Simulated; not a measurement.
Gas-phase electronic energies from the program, PBE0-D4/def2-TZVP geometries. CCSD(T)/CBS adds triple-zeta CCSD(T) − MP2 to the extrapolated MP2 energy (def2 sets, frozen cores). DFT in def2-TZVPP. B3LYP here is the variant with VWN-RPA as its local correlation; programs differ in this. For Ga outer-core shells are correlated without core-valence functions, which leaves a few kJ/mol of doubt a bond. Scalar relativity is left out up to krypton. One conformer a species, not always the lowest. Close contacts that the SMILES don't draw, and that count in the energies: Ga···O 2.12 Å in `OC[O][GaH][F]`.

Consider the substitution at a C–O bond: `OC[O][GaH][F]` + `O[SiH2]F` → `OCO[SiH2]F` + `[OH][GaH][F]`.

`OC[O][GaH][F]`:

Z-matrix (Å, degrees):
```
C
O 1 1.357
Ga 1 2.470 2 47.4
O 1 1.479 2 105.7 3 8.0
H 1 1.095 2 112.8 3 123.3
H 1 1.099 2 113.9 3 -109.8
F 3 1.771 1 102.7 2 -111.1
H 3 1.542 1 135.4 2 86.4
H 4 0.965 1 110.0 2 -113.5
```

`O[SiH2]F`:

Cartesian coordinates in Å:
```
O 0.567 -0.749 -0.859
Si -0.016 0.330 0.214
F -0.159 -0.325 1.662
H 0.003 -1.465 -1.153
H 0.979 1.415 0.295
H -1.373 0.794 -0.159
```

`OCO[SiH2]F`:

```xyz
10

O     1.396    0.398   -0.954
C     0.848   -0.789   -0.484
O    -0.028   -0.593    0.599
Si   -1.230    0.512    0.662
F    -2.204    0.333   -0.589
H     2.011    0.739   -0.297
H     0.307   -1.225   -1.327
H     1.615   -1.486   -0.134
H    -1.980    0.207    1.896
H    -0.734    1.904    0.627
```

`[OH][GaH][F]`:

```xyz
5

O    -1.184   -0.351   -0.426
Ga    0.439    0.010    0.186
F     1.200   -1.421    0.836
H    -1.646    0.404   -0.795
H     1.191    1.359    0.200
```

Q: Is it downhill or uphill in electronic energy at CCSD(T)/CBS, and by how much? (Estimate.)

A: The calculation gave: Uphill: ΔE = +33.8 kJ/mol.

Q: What do these levels give: PBE-D4, PBE, r2SCAN, PBE0, B3LYP, MP2/def2-TZVPP, CCSD/def2-TZVPP, CCSD(T)/def2-TZVPP, MP2/def2-QZVPP, SCS-MP2/def2-QZVPP, HF/CBS(def2), MP2/CBS(def2)? (Estimate.)

A: the program gave: PBE-D4 27.2, PBE 26.2, r2SCAN 34.5, PBE0 30.3, B3LYP 23.7, MP2/def2-TZVPP 34.6, CCSD/def2-TZVPP 34.0, CCSD(T)/def2-TZVPP 35.5, MP2/def2-QZVPP 32.9, SCS-MP2/def2-QZVPP 31.0, HF/CBS(def2) 24.9, MP2/CBS(def2) 32.9 kJ/mol.

Largest T1 diagnostic among the species: 0.015.

From PBE to PBE0 (25 % exact exchange), in def2-TZVPP and without D4, ΔE moves by +4.1 kJ/mol. In def2-TZVPP, CCSD(T) changes the Hartree–Fock value by +8.1 kJ/mol (the triples alone add +1.5 kJ/mol) and MP2 changes it by +7.2 kJ/mol.

Wall-clock times of runs on species here (5 to 10 atoms): PBE-D4/def2-TZVPP single point (4 runs), 1.5 to 2.2 s each; PBE0-D4/def2-TZVPP single point (4 runs), 1.4 to 2.8 s each; MP2/def2-QZVPP single point (4 runs), 7.5 to 20 s each; PBE0-D4/def2-TZVP relaxation (4 runs), 12 to 56 s each; PBE0-D4/def2-TZVP vibrational analysis (3 runs), 38 s to 2.2 min each; CCSD(T)/def2-TZVPP single point (4 runs), 16 s to 2 min each. They ran on 2 to 4 threads of Arm Neoverse V1 or Intel Xeon Platinum 8259CL (where recorded). Some hosts were shared with other jobs. The program was a development build.
